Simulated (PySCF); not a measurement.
This PySCF input asks for the NMR shieldings of `O(/C(=C/C[AsH]B)CC)C`, C6H14AsBO; the geometry comes from GFN2-xTB.

```python
import basis_set_exchange as bse
import numpy as np
from pyscf import gto, dft
from pyscf.prop import nmr

atoms = """
B     3.489099    0.487135   -0.823217
As    2.424339   -1.166424   -0.707495
C     1.226544   -0.688637    0.859407
C     0.287205    0.408836    0.506313
C    -0.856992    0.237929   -0.158181
C    -1.385344   -1.095122   -0.611869
C    -2.253933   -1.749407    0.463033
O    -1.730252    1.236684   -0.504791
C    -1.407104    2.560478   -0.169945
H     2.958294    1.533330   -0.809750
H     4.640453    0.470617   -1.039945
H     3.416232   -1.962542    0.109392
H     0.697870   -1.597416    1.150182
H     1.863367   -0.382903    1.691055
H     0.603831    1.399787    0.797226
H    -1.991447   -0.926263   -1.503147
H    -0.549708   -1.751070   -0.874626
H    -2.645794   -2.698641    0.105796
H    -1.679852   -1.930400    1.368675
H    -3.090425   -1.100394    0.710610
H    -2.225736    3.172045   -0.546507
H    -0.470888    2.876133   -0.643258
H    -1.324510    2.693231    0.914058
"""
names = dict.fromkeys(["B", "As", "C", "O", "H"], "pcSseg-1")
basis = {el: gto.basis.parse(bse.get_basis(n, elements=[el], fmt="nwchem")) for el, n in names.items()}
mol = gto.M(atom=atoms, basis=basis, charge=0, verbose=0)
mf = dft.RKS(mol, xc="PBE0")
mf.grids.level = 2
mf.grids.alignment = dft.numint.BLKSIZE   # the property module wants whole blocks of grid points
mf.conv_tol = 1e-9
mf.kernel()

calc = nmr.RKS(mf)   # GIAO
C = mf.mo_coeff
Co = C[:, mf.mo_occ > 0]
resp = mf.gen_response(singlet=True, hermi=2)
def vind(x):   # induced exchange potential for any number of trial vectors
    d = np.einsum("pi,xij,qj->xpq", C, 2 * x.reshape(-1, C.shape[1], Co.shape[1]), Co, optimize=True)
    return np.einsum("xpq,pi,qj->xij", resp(d - d.transpose(0, 2, 1)), C, Co, optimize=True).ravel()
mo1, _ = nmr.rhf.solve_mo1(calc, with_cphf=vind)
sigma = calc.kernel(mo1)
for i, s in enumerate(sigma):   # ppm
    print("%2d %-2s %9.2f" % (i, mol.atom_pure_symbol(i), np.trace(s) / 3))
```

Problem. What are the results?

Solution. 
```
 0 B      -7.15
 1 As   1539.33
 2 C     166.09
 3 C      90.98
 4 C      13.92
 5 C     157.09
 6 C     171.08
 7 O     211.68
 8 C     131.49
 9 H      21.73
10 H      21.45
11 H      27.31
12 H      29.16
13 H      28.66
14 H      27.01
15 H      29.61
16 H      28.76
17 H      30.52
18 H      30.61
19 H      30.33
20 H      27.60
21 H      28.11
22 H      28.22
```

These numbers come from an equivalent density-fitted implementation of the same equations, which agrees with the script to about 0.01 ppm for H and up to a few tenths of a ppm for heavy atoms, so last digits may differ.

Relativistic effects, spin–orbit coupling among them, are left out; they matter for As and for the light atoms bonded to it.

Size and cost of the density-fitted run: 247 basis functions, 66 s wall time on 1 thread of an Arm Neoverse V2, shared host; peak memory 1.2 GiB.
